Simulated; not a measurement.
All-electron atom: Hs2+ in [Rn] 5f14 6d(up 4, down 1) 7s(up 0.5, down 0.5) (fractional occupations, a model configuration). Calculated with a radial shooting solver on a logarithmic mesh with Libxc functionals: scalar-relativistic Kohn-Sham, LDA (Slater exchange, Perdew-Wang correlation), spin-polarised, spherical densities, finite nucleus; Fermi nuclear charge, rms radius 5.97 fm (estimated from 0.836 A^(1/3) + 0.57 fm).

Normalised radial functions P(r) = r R(r), r in bohr:

r          6p down
0.0008573   0.0039
0.001363    0.0079
0.002168    0.0159
0.003476    0.0318
0.005529    0.0607
0.008793    0.1089
0.01398     0.1731
0.02224     0.2169
0.03537     0.1471
0.05626    -0.1047
0.08948    -0.2923
0.1423      0.0640
0.2263      0.3875
0.36       -0.3316
0.5725     -0.3430
0.9105      0.8403
1.448       0.9062
2.303       0.2711
3.663       0.0227
5.825       0.0003

6p down: eigenvalue -65.976 eV, 4 radial nodes at r = 0.0478, 0.135, 0.304, 0.658 bohr, <r> = 1.28 bohr, 90 % of the charge inside 1.84 bohr.

Run time: the run behind this took 0.34 s of wall time on one thread (processor not recorded).
